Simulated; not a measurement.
Reactions of C2H8BClSi, SMILES `BC[SiH](C)Cl`.

Calculated with an electronic-structure code (gas phase, PBE0-D4/def2-TZVP geometries, no zero-point term in ΔE). CCSD(T)/CBS is the MP2 limit (def2-TZVPP, def2-QZVPP) plus CCSD(T) − MP2 in def2-TZVPP, frozen cores. This one scheme is used for every species. def2 core potentials past Kr. For Ge, In outer-core shells are correlated without core-valence functions, which leaves a few kJ/mol of doubt a bond. Scalar relativity is left out up to krypton. One conformer a species, not always the lowest. Close contacts that the SMILES don't draw, and that count in the energies: H···B 1.31 Å in `B[Si](B)(C)[SiH3]`.

**Question.** Order these by ΔE at CCSD(T)/CBS, lowest first. (Estimate.)
A. `BC[SiH](C)Cl` + `[SiH3][GeH3]` → `C[SiH](Cl)[GeH3]` + `BC[SiH3]`
B. `BC[SiH](C)Cl` + `C[NH][AlH][NH2]` → `C[N](C)[AlH][NH2]` + `BC[SiH2]Cl`
C. `BC[SiH](C)Cl` + `NCCN` → `C[SiH](Cl)CN` + `BCCN`
D. `BC[SiH](C)Cl` + `CO[SiH2]CF` → `CO[SiH](C)Cl` + `BC[SiH2]CF`
E. `BC[SiH](C)Cl` + NH₃ → `C[SiH](N)Cl` + `BC`
F. `BC[SiH](C)Cl` + `[F][In]([Cl])[O][SiH3]` → `BC[SiH](C)F` + `[SiH3][O][In]([Cl])[Cl]`
G. `BC[SiH](C)Cl` + `NC1(F)CO1` → `BC[SiH](N)Cl` + `CC1(F)CO1`
H. `BC[SiH](C)Cl` + `B[Si](C)(F)[SiH3]` → `B[Si](B)(C)[SiH3]` + `C[SiH](Cl)CF`

**Answer.** F (-1.03 eV), G (-0.77 eV), E (-0.43 eV), D (-0.12 eV), A (+0.12 eV), C (+0.43 eV), B (+0.85 eV), H (+2.51 eV).

Largest T1 diagnostic: 0.015, for `[F][In]([Cl])[O][SiH3]`.

Wall times of runs on species here (4 to 15 atoms): PBE0-D4/def2-TZVPP single point (25 runs), 0.46 to 4.8 s each on 2 to 4 threads; CCSD(T)/def2-TZVPP single point (25 runs), 1.6 s to 16 min each on 2 to 4 threads, plus one NVIDIA H100 GPU for 2 of the runs. They ran on various AMD EPYC, Arm Neoverse and Intel Xeon processors (where recorded). Some hosts and some GPUs were shared, and the program was a development build.
